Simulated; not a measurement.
C2H3AlF2 (`C=[CH][Al]([F])[F]`) at its PBE0-D4/def2-TZVP geometry, where that method's forces vanish. Total charge 0; spin multiplicity 1.

| atom | x (Å) | y (Å) | z (Å) |
| --- | --- | --- | --- |
| C1 | -0.986 | -0.049 | 0.993 |
| C2 | 0.160 | 0.440 | 0.513 |
| Al3 | 0.846 | -0.163 | -1.172 |
| F4 | 2.248 | 0.401 | -1.814 |
| F5 | 0.017 | -1.291 | -2.031 |
| H6 | -1.565 | -0.796 | 0.455 |
| H7 | -1.402 | 0.272 | 1.945 |
| H8 | 0.681 | 1.185 | 1.111 |

(1) For each bond, give half the difference of the two atoms' forces along it (eV/Å; positive pushes the atoms apart) under PBE-D4, r2SCAN-D4, B3LYP-D4, ωB97M-V in def2-TZVPP. (Estimate.)

## Answers

(1) The calculation gave: 
| bond | length (Å) | PBE-D4 | r2SCAN-D4 | B3LYP-D4 | ωB97M-V |
| --- | --- | --- | --- | --- | --- |
| C1–C2 | 1.335 | 0.33 | 0.20 | 0.14 | 0.03 |
| C1–H6 | 1.087 | 0.03 | -0.04 | -0.08 | -0.05 |
| C1–H7 | 1.088 | 0.03 | -0.06 | -0.10 | -0.06 |
| C2–Al3 | 1.916 | -0.26 | -0.10 | -0.05 | -0.07 |
| C2–H8 | 1.089 | 0.05 | -0.03 | -0.08 | -0.07 |
| Al3–F4 | 1.642 | 0.34 | 0.04 | 0.09 | 0.11 |
| Al3–F5 | 1.643 | 0.36 | 0.04 | 0.11 | 0.09 |

B3LYP here is the variant with VWN-RPA as its local correlation; programs differ in this.

Computed with an electronic-structure code.

Wall times of runs on this molecule (8 atoms): PBE-D4/def2-TZVPP single point, 2.5 s; PBE0-D4/def2-TZVPP single point, 3 s; r2SCAN-D4/def2-TZVPP single point, 4.5 s; B97M-V/def2-TZVPP single point, 8.5 s; PBE0-D4/def2-TZVP relaxation, 22 s; PBE0-D4/def2-TZVP vibrational analysis, 1.9 min. They ran on 2 threads (processor not recorded). The program was a development build.
